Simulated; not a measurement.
The numbers below are computed, except where a source is named.
How relativity changes the ionisation of the americium ion Am2+ ([Rn] 5f7) to Am3+ ([Rn] 5f6). Spin-unpolarised spherical Kohn-Sham, PBE, point nucleus unless stated (finite: rms radius 5.9048 fm), a radial shooting solver on a logarithmic mesh with Libxc functionals. A level marked "c x" has the speed of light scaled by that factor and shares open shells by 2j + 1; other Dirac levels either fill j = l - 1/2 first or share by 2j + 1.

\begin{tabular}{lrrrrr}
level & E(Am2+) (hartree) & E(Am3+) (hartree) & IE (eV) & HOMO & <r> HOMO (bohr) \\ \hline
non-rel. & -27699.4988 & -27698.4393 & 28.831 & 5f & 1.196 \\
scalar-rel. & -30389.7527 & -30388.9188 & 22.692 & 5f & 1.323 \\
scalar-rel., finite nucleus & -30365.4200 & -30364.5857 & 22.702 & 5f & 1.323 \\
Dirac, 2j+1 shares & -30520.2453 & -30519.4207 & 22.441 & 5f7/2 & 1.352 \\
Dirac, low j first & -30520.3737 & -30519.5807 & 21.579 & 5f7/2 & 1.362 \\
Dirac, 2j+1 shares, finite nucleus & -30495.3711 & -30494.5460 & 22.452 & 5f7/2 & 1.351 \\
Dirac, c x 1.25 & -29307.4495 & -29306.5434 & 24.656 & 5f7/2 & 1.284 \\
Dirac, c x 10 & -27720.9414 & -27719.8843 & 28.764 & 5f7/2 & 1.197 \\
Dirac, c x 100 & -27699.7127 & -27698.6532 & 28.830 & 5f7/2 & 1.196 \\
\end{tabular}

NIST Atomic Spectra Database: 21.7 eV (semi-empirical). The relativistic part of the total energy of Am2+ is -2796 hartree (Dirac, 2j+1 shares, finite nucleus), 10 % of the non-relativistic value. Spin polarisation and multiplet splitting of open shells are left out at every level.

Beside tabulated values, note that relativity, absent from the non-relativistic runs, is large for the heavy elements, and spin-unpolarised runs miss the spin-polarisation part of the exchange energy of open shells, and scalar-relativistic runs lack spin-orbit coupling.

Run times: 18 timed runs behind this needed 0.14 to 0.23 s of wall time each (median 0.21 s), on one thread of Intel Xeon Platinum 8375C. The hosts were shared with other jobs.
